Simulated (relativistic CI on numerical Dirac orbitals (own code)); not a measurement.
**Line list: Electric-dipole lines, No96+**

These numbers are calculated, not measured: Dirac-Coulomb-Breit CI, separate exchange-only KLI orbitals for each configuration, model QED, unscaled Slater integrals (own radial code, finite nucleus).

CI space (outside the closed core 1s2): 2s²2p², 2s2p³, 2p⁴, 2s²2p3s, 2s²2p3p, 2s²2p3d, 2p³3s, 2p³3p, 2p³3d, 2s2p²3s, 2s2p²3p, 2s2p²3d, 2s²2p4s, 2s²2p4p, 2s²2p4d, 2s²2p4f. Levels of other configurations are missing.

```tsv
λ vac (Å)	Lower	Upper	A (s⁻¹)	E lower (eV)	E upper (eV)
0.4821	2s²2p² ³P1 [2]	2s²2p3d ³P°1 [85]	5.24e+15	6744.0	32459.1
0.4825	2s²2p² ³P1 [2]	2s²2p3d ³D°2 [83]	3.31e+15	6744.0	32440.8
0.4825	2s²2p² ¹D2 [3]	2s²2p3d ³F°3 [84]	6.95e+15	6757.6	32451.9
0.4827	2s²2p² ¹D2 [3]	2s²2p3d ³D°2 [83]	3.14e+15	6757.6	32440.8
0.4829	2s2p³ ³D°3 [9]	2s2p²3d ⁵D3 [200]	3.45e+15	14032.0	39708.5
0.4829	2s2p³ ³D°3 [9]	2s2p²3d ³F4 [199]	6.32e+15	14032.0	39706.7
0.4836	2s²2p² ³P2 [6]	2s²2p4d ³D°3 [185]	3.23e+15	13581.8	39217.2
0.4844	2s2p³ ³P°2 [4]	2s2p²3d ³P1 [104]	7.66e+15	7274.0	32867.5
0.4847	2s²2p² ³P0 [1]	2s²2p3d ³D°1 [31]	8.38e+15	0.0	25582.1
0.4847	2s2p³ ³P°2 [4]	2s2p²3d ³D2 [103]	6.90e+15	7274.0	32851.2
0.4849	2s2p³ ¹P°1 [5]	2s2p²3d ³F2 [117]	8.16e+15	7416.3	32987.3
0.4849	2s2p³ ¹P°1 [5]	2s2p²3d ³D1 [116]	6.78e+15	7416.3	32986.5
0.4850	2s2p³ ³P°2 [4]	2s2p²3d ³D3 [100]	6.80e+15	7274.0	32840.1
0.5179	2s²2p² ¹D2 [3]	2s2p²3p ³D°3 [53]	2.32e+15	6757.6	30696.8
0.6400	2s2p³ ³D°3 [9]	2s2p²3d ³F4 [132]	1.97e+15	14032.0	33404.6
0.6414	2s²2p² ³P2 [6]	2s²2p3d ³D°3 [111]	9.29e+15	13581.8	32912.5
0.6420	2s²2p² ³P2 [6]	2s²2p3d ¹D°2 [110]	3.30e+15	13581.8	32895.3
0.6432	2s²2p² ³P1 [2]	2s²2p3d ³P°2 [35]	4.89e+15	6744.0	26020.1
0.6435	2s2p³ ⁵S°2 [8]	2s2p²3d ³F3 [122]	7.50e+15	13988.7	33257.0
0.6436	2s2p³ ⁵S°2 [8]	2s2p²3d ³P2 [120]	3.89e+15	13988.7	33253.3
0.6436	2s2p³ ³D°3 [9]	2s2p²3d ³F4 [125]	7.37e+15	14032.0	33295.4
0.6437	2s²2p² ¹D2 [3]	2s²2p3d ³F°3 [34]	5.80e+15	6757.6	26017.4
0.6438	2s2p³ ³D°3 [9]	2s2p²3d ³D3 [124]	4.34e+15	14032.0	33291.7
0.6440	2s²2p² ¹S0 [7]	2s²2p3d ¹P°1 [112]	5.57e+15	13685.4	32937.8
0.6444	2s2p³ ³S°1 [11]	2s2p²3d ³P2 [136]	6.47e+15	14192.2	33433.5
0.6446	2s2p³ ³P°2 [4]	2s2p²3d ³D3 [38]	5.82e+15	7274.0	26509.5
0.6446	2s2p³ ³P°1 [13]	2s2p²3d ³D2 [137]	3.76e+15	14200.9	33435.8
0.6446	2s2p³ ¹D°2 [12]	2s2p²3d ¹F3 [134]	8.08e+15	14193.2	33426.1
0.6462	2p⁴ ³P2 [14]	2p³3d ³D°3 [145]	9.36e+15	14753.4	33939.5
0.6469	2p⁴ ³P2 [14]	2p³3d ³D°2 [144]	4.14e+15	14753.4	33918.3
0.6486	2s2p³ ¹P°1 [5]	2s2p²3d ³D2 [39]	5.23e+15	7416.3	26532.6
0.6490	2p⁴ ¹S0 [15]	2p³3d ¹P°1 [146]	5.82e+15	14859.0	33963.8
1.6577	2s2p³ ³P°2 [4]	2p⁴ ³P2 [14]	3.01e+14	7274.0	14753.4
1.6646	2s²2p² ³P1 [2]	2s2p³ ³S°1 [11]	5.41e+14	6744.0	14192.2
1.6674	2s²2p² ¹D2 [3]	2s2p³ ¹D°2 [12]	5.52e+14	6757.6	14193.2
1.6718	2s²2p² ³P0 [1]	2s2p³ ¹P°1 [5]	3.98e+14	0.0	7416.3
1.6818	2s2p³ ¹D°2 [12]	2p⁴ ¹D2 [19]	5.43e+14	14193.2	21565.1
1.6898	2s2p³ ¹P°1 [5]	2p⁴ ³P2 [14]	2.86e+14	7416.3	14753.4
1.8085	2s²2p3p ³D2 [28]	2s²2p4d ³F°3 [75]	6.01e+14	25460.9	32316.6
1.8282	2s²2p3d ³F°3 [84]	2s²2p4f ³G4 [189]	1.18e+15	32451.9	39233.5
1.8286	2s²2p3d ³F°2 [30]	2s²2p4f ³G3 [77]	1.17e+15	25553.7	32333.8
1.8360	2s²2p3d ³D°1 [31]	2s²2p4f ³F2 [78]	1.04e+15	25582.1	32335.0
1.9227	2s²2p3d ³F°4 [106]	2s²2p4f ³G5 [193]	1.21e+15	32871.6	39320.1
1.9357	2s²2p3d ³F°3 [34]	2s²2p4f ³G4 [81]	1.19e+15	26017.4	32422.3
1.9364	2s²2p3d ³P°2 [35]	2s²2p4f ³D3 [82]	1.05e+15	26020.1	32422.8
```

Terms are leading LS components. Brackets give the number of a level in order of energy, since labels repeat. The list gives strong lines, with weight on those to low levels, without lines whose two gauges differ by over a factor of 2.5, among the lowest 200 of 274 levels, so that lines to higher ones, which can be the strongest, are missing. Levels whose partners in the same complex of configurations lie outside the list can be far off, and so can their lines. Rates are taken at the computed energies, electric ones in the length gauge.

At this charge energies of transitions that change n are usually good to better than 1 %, and those within a shell (Δn = 0) to a few per cent.

LS names give the leading component of a level, which can be under half, so a name can repeat, a term be missing and a line seem to break the LS rules.

Cost: the calculation behind this needed 1.4 s on one thread (processor not recorded).
